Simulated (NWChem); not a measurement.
|  | SMILES | formula | geometry optimised at |
|---|---|---|---|
| A | [Cl][K] | KCl | PBE0/def2-SVP |
| B | [I][Al]([I])[I] | AlI3 | PBE0/def2-SVP |
| C | [Cl][Tl] | TlCl | PBE0/def2-SVP |
| D | [I][Sb]([I])[I] | SbI3 | PBE0/def2-SVP |

### Question
Rank by static isotropic polarisability, lowest first, as NWChem gives it at PBE0/def2-SVPD; def2 core potentials past Kr.

### Answer
A (34.4 bohr³), C (53.6 bohr³), B (133.8 bohr³), D (160.2 bohr³)
